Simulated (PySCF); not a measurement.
Isomers of C4H4FNSe, one conformer each. Level of theory: core-valence-separated Tamm–Dancoff BHandHLYP/aug-pcX-1 (pcseg-1 on H, def2-SVPD on Se) in PySCF, non-relativistic, gas phase, PBE0-D3(BJ)/def2-SVP geometry. BHandHLYP without relativity tends to put these K edges a few eV too low, so spacings mean more than positions.

P. `c1(c([se]cn1)F)C`
Q. `C1[C@]([Se]C1)(C#N)F`

Main lines, eV (oscillator strength):
1. C K: 283.7 (0.054), 283.9 (0.057), 284.1 (0.049), 285.3 (0.009), 286.4 (0.011); N K: 397.0 (0.063), 397.3 (0.060); F K: 685.1 (0.033), 685.7 (0.004), 687.3 (0.005)
2. C K: 283.6 (0.064), 284.2 (0.056), 285.5 (0.064), 285.7 (0.043), 286.2 (0.008); N K: 396.8 (0.056), 400.3 (0.008), 400.9 (0.007); F K: 686.3 (0.025), 686.4 (0.008), 687.1 (0.004), 688.3 (0.012), 688.7 (0.006)
Listed: the first five lines at most of each edge with a tenth or more of its strongest line's intensity; roots within 0.03 eV on the same or equivalent atoms are summed. Only the lowest roots were sought, and the top ones are left out.

Q: Which spectrum belongs to which isomer?

A: 1 = Q, 2 = P.
- P: first C line listed at 283.6 eV, hole on the aromatic CH next to a ring nitrogen (1s→π*); first N line listed at 396.8 eV, hole on the pyridine-type nitrogen; first F line listed at 686.3 eV, hole on the aryl fluorine.
- Q: first C line listed at 283.7 eV, hole on the nitrile carbon (1s→π*); first N line listed at 397.0 eV, hole on the nitrile nitrogen (1s→π*); first F line listed at 685.1 eV, hole on the alkyl fluorine.

Q: What are the ground-state energies of the isomers at BHandHLYP/aug-pcX-1 (pcseg-1 on H, def2-SVPD on Se), relative to the lowest?

A: P 0.0, Q 41.0 kJ/mol (electronic energies on these geometries, no dispersion or zero-point terms).

Of two timed runs behind this (inputs of 11 atoms), the shorter took 42 s of wall time and the longer 44 s, on one thread (processor not recorded).
